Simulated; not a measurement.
Reactions of `[SiH3][SiH]1[CH2][GeH2]1`.

Gas-phase electronic energies from the program, PBE0-D4/def2-TZVP geometries. CCSD(T)/CBS adds triple-zeta CCSD(T) − MP2 to the extrapolated MP2 energy (def2 sets, frozen cores). This one scheme is used for every species, atoms too. Functionals use def2-TZVPP. No spin–orbit coupling; open shells (•) take unrestricted orbitals. Spin–orbit coupling would lower the free atoms: a little for C, Si; clearly for Ge. def2 core potentials past Kr. For Cd, Ge, Mg outer-core shells are correlated without core-valence functions, so the limit isn't a true one: a few kJ/mol of doubt a bond, and 10 to 20 or more in all where bonds break to atoms. Scalar relativity is left out up to krypton. One conformer a species, not always the lowest.

| reaction | PBE-D4 (eV) | CCSD(T)/CBS(def2) (eV) |
| --- | --- | --- |
| `[SiH3][SiH]1[CH2][GeH2]1` + `[OH][Mg][N]([SiH3])[SiH3]` → `[SiH3][O][Mg][N]([SiH3])[SiH3]` + `[CH2]1[SiH2][GeH2]1` | -0.84 | -1.14 |
| `[SiH3][SiH]1[CH2][GeH2]1` → C• + Ge• + 8 H• + 2 Si• | 37.75 | 37.93 |
| `[SiH3][SiH]1[CH2][GeH2]1` + HCl → `Cl[SiH]1[CH2][GeH2]1` + SiH₄ | -0.69 | -0.80 |
| `[SiH3][SiH]1[CH2][GeH2]1` + H–F → `F[SiH]1[CH2][GeH2]1` + SiH₄ | -0.93 | -1.08 |
| `[SiH3][SiH]1[CH2][GeH2]1` + `[OH][Cd][OH]` → `[OH][Cd][O][SiH3]` + `[CH2]1[SiH2][GeH2]1` | -0.67 | -0.94 |
| `[SiH3][SiH]1[CH2][GeH2]1` → `[CH2]1[SiH2][GeH2]1` + `[SiH2]` | 2.74 | 2.60 |
| `[SiH3][SiH]1[CH2][GeH2]1` + `C=C[Si](O)(O)O` → `C=C[Si](O)(O)O[SiH3]` + `[CH2]1[SiH2][GeH2]1` | -0.66 | -0.91 |
| `[SiH3][SiH]1[CH2][GeH2]1` + H₂S → `S[SiH]1[CH2][GeH2]1` + SiH₄ | -0.40 | -0.46 |
| `[SiH3][SiH]1[CH2][GeH2]1` + `[SiH3][SiH2][SiH3]` → `[SiH3][SiH2][SiH2][SiH3]` + `[CH2]1[SiH2][GeH2]1` | 0.05 | 0.06 |
| `[SiH3][SiH]1[CH2][GeH2]1` + `C[O][GeH]([F])[F]` → `[F][GeH]([F])[O][SiH3]` + `C[SiH]1[CH2][GeH2]1` | -1.60 | -1.90 |

Largest T1 diagnostic: 0.017, for `[OH][Cd][OH]`.

Wall times of runs on species here (2 to 15 atoms): PBE-D4/def2-TZVPP single point (21 runs), 0.2 to 8.5 s each on 2 to 4 threads, plus one NVIDIA H100 GPU for 2 of the runs; CCSD(T)/def2-TZVPP single point (20 runs), 0.25 s to 10 min each on 2 to 4 threads, plus one NVIDIA H100 GPU for 2 of the runs. They ran on various AMD EPYC, Arm Neoverse and Intel Xeon processors (where recorded). Some hosts and some GPUs were shared, and the program was a development build.
